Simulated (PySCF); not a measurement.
Dipole moment and polarisability of `CO/C=C\[C@@H](Cl)[SiH2]O`

C4H9ClO2Si.
Geometry (GFN2-xTB, Å), atoms numbered from 1 in this order:
```xyz
17
C4H9ClO2Si angstrom
C      2.642    1.344    1.278
O      1.651    0.615    0.595
C      0.380    0.779    1.056
C     -0.634    0.024    0.643
C     -0.491   -1.071   -0.341
Cl    -1.171   -2.592    0.370
Si    -1.467   -0.780   -1.972
O     -3.051   -0.718   -1.642
H      3.571    1.187    0.731
H      2.408    2.414    1.299
H      2.764    0.985    2.306
H      0.230    1.587    1.764
H     -1.622    0.221    1.025
H      0.563   -1.276   -0.513
H     -1.185    0.544   -2.504
H     -1.142   -1.893   -2.862
H     -3.453   -1.357   -1.055
```

Level: B3LYP/def2-SVPD (PySCF), static field, nuclei fixed, core orbitals frozen in the response. The polarisability tensor in these axes (au):

```
x   106.71  19.70  13.26
y    19.70 105.48   7.10
z    13.26   7.10  96.10
```

Q: Diagonalise the tensor; give its mean and Δα, where Δα² is half the sum of the squared differences of the eigenvalues.

A: Principal values 83.98, 92.57 and 131.74 au; mean 102.76 au = 15.23 Å³ = 16.94 × 10⁻⁴⁰ C²·m²/J; Δα = 44.10 au (43 % of the mean).

Q: What is the dipole moment, and where does it point?

A: (1.95, 1.92, 1.33) D, 3.04 D in size, pointing from the negative to the positive side. Measured along this direction, the outermost atoms are H17 at the negative end and H10 at the positive end.

Q: Refractivity n − 1 of an ideal gas of it at 350 K and 1 atm, from the electronic α?

A: N = p/kT = 2.0968 × 10¹⁹ cm⁻³, so n − 1 = 2π × N × 15.23 × 10⁻²⁴ cm³ = 2006 × 10⁻⁶ at long wavelengths, for an ideal gas.

Q: Give the principal axes and the span of the nuclei along them.

A: Largest value along (0.69, 0.62, 0.38), where the nuclei span 7.26 Å; middle along (0.12, -0.61, 0.78), 4.17 Å; least along (0.72, -0.49, -0.49), 3.39 Å. The response follows the extents in order.

Q: Molar refractivity from α?

A: Lorentz–Lorenz: R = (4π/3)N_A α = 2.5225 cm³/(mol·Å³) × 15.23 Å³ = 38.4 cm³/mol, in the limit of long wavelengths.

Q: Orientational against electronic polarisability at 273 K (dilute gas, rigid molecules)?

A: In Gaussian units μ²/3kT = 81.74 Å³ against 15.23 Å³, a ratio of 5.37; the Debye molar polarisation (4π/3)N_A(α + μ²/3kT) is 244.6 cm³/mol, leaving out the vibrational part.

The structure is a single GFN2-xTB conformer in the gas phase; no vibrational or solvent corrections.

These values come from a run that also computed excited states. On an Arm Neoverse V2 with one thread (shared host), this took 63 s wall and 0.99 GiB of memory at its peak.
